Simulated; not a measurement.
`C[SiH2]SCF` + `BO` → `BO[SiH2]C` + `FCS`  (ligand exchange at the Si–S bond)

Calculated with an electronic-structure code (gas phase, PBE0-D4/def2-TZVP geometries, no zero-point term in ΔE). CCSD(T)/CBS is the MP2 limit (def2-TZVPP, def2-QZVPP) plus CCSD(T) − MP2 in def2-TZVPP, frozen cores. This one scheme is used for every species. DFT in def2-TZVPP. B3LYP here is the variant with VWN-RPA as its local correlation; programs differ in this. Each species was taken in one conformer, which may not be the lowest.

`C[SiH2]SCF`:

```xyz
12

C    -1.430   -0.836   -0.737
Si   -0.694   -0.359    0.905
S     0.303    1.542    0.859
C     1.777    1.079   -0.063
F     1.525    0.866   -1.400
H    -1.930   -1.805   -0.667
H    -0.649   -0.899   -1.498
H    -2.160   -0.091   -1.060
H    -1.742   -0.201    1.946
H     0.305   -1.373    1.343
H     2.215    0.166    0.346
H     2.479    1.910    0.026
```

`BO`:

Cartesian coordinates in Å:
```
B -0.050 -0.027 0.417
O 0.166 0.588 -0.762
H -0.063 0.665 1.392
H -0.220 -1.216 0.466
H 0.167 -0.011 -1.513
```

`BO[SiH2]C`:

Z-matrix (Å, degrees):
```
Si
O 1 1.663
C 1 1.855 2 108.8
H 1 1.485 2 106.8 3 120.0
H 1 1.488 2 109.0 3 -121.7
B 2 1.345 1 132.5 3 120.3
H 3 1.092 1 111.0 2 -62.7
H 3 1.093 1 110.3 2 177.5
H 3 1.092 1 110.8 2 57.8
H 6 1.205 2 120.2 1 0.2
H 6 1.200 2 118.1 1 -179.7
```

`FCS`:

```xyz
6

F     1.123   -0.842    0.607
C     0.033   -0.014    0.473
S    -0.869   -0.283   -1.047
H     0.381    1.018    0.538
H    -0.665   -0.226    1.285
H    -0.003    0.347   -1.856
```

```
             level  ΔE (eV)
            PBE-D4    -0.14
          B3LYP-D4    -0.31
               PBE    -0.18
             B3LYP    -0.37
     HF/def2-QZVPP    -0.56
SCS-MP2/def2-QZVPP    -0.35
      HF/CBS(def2)    -0.57
    CCSD/CBS(def2)    -0.34
```

Q: What does CCSD(T)/CBS give? (Estimate.)

A: the program gave: -0.30 eV. The listed levels differ from it by 0.16, -0.01, 0.12, -0.07, -0.26, -0.05, -0.27, -0.04 eV.

Largest T1 diagnostic among the species: 0.014.

From PBE to PBE0 (25 % exact exchange), in def2-TZVPP and without D4, ΔE moves by −0.05 eV. The D4 term adds +0.06 eV with B3LYP and +0.04 eV with PBE0; it sums over pairs of atoms, weighted by their polarisabilities, and B3LYP, whose exchange is more repulsive, gets the larger term.

CCSD(T)/CBS has its own doubt, a few kJ/mol and more with outer-core shells, so smaller differences from it don't rank the levels.

Wall times of runs on species here (5 to 12 atoms): PBE-D4/def2-TZVPP single point (4 runs), 0.75 to 2.5 s each on 2 to 4 threads; PBE0-D4/def2-TZVPP single point (4 runs), 0.65 to 3.2 s each on 2 to 4 threads; MP2/def2-QZVPP single point (3 runs), 7 to 21 s each on 2 to 4 threads; PBE0-D4/def2-TZVP relaxation (4 runs), 3.9 to 38 s each on 2 to 4 threads; PBE0-D4/def2-TZVP vibrational analysis (3 runs), 13 to 63 s each on 2 threads; CCSD(T)/def2-TZVPP single point (4 runs), 2.5 s to 3.3 min each on 2 to 4 threads. They ran on various AMD EPYC and Arm Neoverse processors (where recorded). Some hosts were shared with other jobs. The program was a development build.
